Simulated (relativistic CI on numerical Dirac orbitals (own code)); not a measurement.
**Line list: Forbidden lines, Fl⁵⁷⁺**

Method of calculation: Dirac-Coulomb-Breit CI, orbitals from a KLI potential per configuration, QED by a radiative potential, unscaled Slater integrals (own radial code, finite nucleus).

CI space (outside the closed core [Ar] 3d10): 4s2 4p6 4d10 4f11, 4s2 4p6 4d9 4f12, 4s2 4p6 4d8 4f13, 4s2 4p6 4d10 4f10 5s, 4s2 4p6 4d10 4f9 5s2, 4s2 4p5 4d10 4f12, 4s2 4p6 4d10 4f10 5p, 4s2 4p6 4d9 4f10 5s2, 4s2 4p4 4d10 4f13, 4s 4p6 4d10 4f12, 4s2 4p5 4d9 4f13, 4p6 4d10 4f13, 4s 4p6 4d9 4f13, 4s 4p5 4d10 4f13, 4s 4p6 4d10 4f11 5s, 4p6 4d10 4f12 5s. Levels of other configurations are missing.

```tsv
λ vac (nm)	Lower	Upper	Type	A (s⁻¹)	gf	Branching (%)
24.878	4s2 4p6 4d10 4f11 4I°_15/2 [1]	4s2 4p6 4d10 4f11 2K°_15/2 [11]	M1	4.74e+05	7.04e-05	99.7
25.403	4s2 4p6 4d10 4f11 2H°_11/2 [3]	4s2 4p6 4d10 4f11 2I°_11/2 [17]	M1	2.97e+05	3.44e-05	96.6
27.425	4s2 4p6 4d10 4f11 4F°_7/2 [10]	4s2 4p6 4d10 4f11 4F°_5/2 [27]	M1	1.16e+06	7.83e-05	79.9
27.872	4s2 4p6 4d10 4f11 4S°_3/2 [12]	4s2 4p6 4d10 4f11 4F°_3/2 [28]	M1	9.48e+05	4.42e-05	66.7
27.976	4s2 4p6 4d10 4f11 4I°_13/2 [7]	4s2 4p6 4d10 4f11 4I°_11/2 [25]	M1	1.66e+06	2.33e-04	88.1
27.980	4s2 4p6 4d10 4f11 2H°_11/2 [3]	4s2 4p6 4d10 4f11 4G°_9/2 [13]	M1	6.81e+05	7.99e-05	80.6
28.313	4s2 4p6 4d10 4f11 2P°_3/2 [4]	4s2 4p6 4d10 4f11 2D°_5/2 [14]	M1	3.20e+05	2.30e-05	89.7
28.773	4s2 4p6 4d10 4f11 2G°_9/2 [2]	4s2 4p6 4d10 4f11 4F°_7/2 [10]	M1	7.99e+05	7.93e-05	94.3
29.163	4s2 4p6 4d10 4f11 2H°_9/2 [8]	4s2 4p6 4d10 4f11 4I°_9/2 [26]	M1	7.68e+05	9.80e-05	57.8
29.192	4s2 4p6 4d10 4f11 2G°_9/2 [2]	4s2 4p6 4d10 4f11 2H°_11/2 [9]	M1	1.19e+05	1.82e-05	33.6
29.543	4s2 4p6 4d10 4f11 2D°_5/2 [5]	4s2 4p6 4d10 4f11 4D°_7/2 [21]	M1	2.84e+05	2.97e-05	57.1
30.173	4s2 4p6 4d10 4f11 4I°_15/2 [1]	4s2 4p6 4d10 4f11 4I°_13/2 [7]	M1	1.09e+06	2.08e-04	96.1
30.222	4s2 4p6 4d10 4f11 2D°_5/2 [5]	4s2 4p6 4d10 4f11 4D°_3/2 [19]	M1	7.82e+05	4.28e-05	98.7
30.266	4s2 4p6 4d10 4f11 2H°_11/2 [9]	4s2 4p6 4d10 4f11 4I°_9/2 [26]	M1	5.29e+05	7.27e-05	39.8
30.297	4s2 4p6 4d10 4f11 2G°_9/2 [2]	4s2 4p6 4d10 4f11 2H°_9/2 [8]	M1	5.26e+05	7.24e-05	69.2
30.911	4s2 4p6 4d10 4f11 2P°_3/2 [4]	4s2 4p6 4d10 4f11 4S°_3/2 [12]	M1	6.66e+05	3.81e-05	92.4
31.243	4s2 4p6 4d10 4f11 2H°_11/2 [3]	4s2 4p6 4d10 4f11 2H°_11/2 [9]	M1	2.32e+05	4.07e-05	65.6
32.513	4s2 4p6 4d10 4f11 2H°_11/2 [3]	4s2 4p6 4d10 4f11 2H°_9/2 [8]	M1	2.33e+05	3.69e-05	30.7
33.149	4s2 4p6 4d10 4f11 2F°_7/2 [6]	4s2 4p6 4d10 4f11 4D°_7/2 [21]	M1	2.07e+05	2.72e-05	41.5
33.175	4s2 4p6 4d10 4f11 2F°_7/2 [6]	4s2 4p6 4d10 4f11 2F°_5/2 [20]	M1	5.61e+05	5.56e-05	73.3
```

Terms are leading LS components. Brackets give the number of a level in order of energy, since labels repeat. The list gives strong lines, with weight on those to low levels, among the lowest 200 of 2710 levels, so that lines to higher ones, which can be the strongest, are missing. Levels whose partners in the same complex of configurations lie outside the list can be far off, and so can their lines. Rates are taken at the computed energies, electric ones in the length gauge.

At this charge energies of transitions that change n are usually good to better than 1 %, and those within a shell (Δn = 0) to a few per cent.

(1) From the table, what is the radiative lifetime of 4s2 4p6 4d10 4f11 4I°_9/2?

Answers

(1) The listed rates from this level add up to about 1.30e+06 s⁻¹, 98 % of its decay; with all channels τ = 7.52e-07 s.

LS names give the leading component of a level, which can be under half, so a name can repeat, a term be missing and a line seem to break the LS rules.

Cost: the run behind this took 1.4 s of wall time on one thread (processor not recorded).
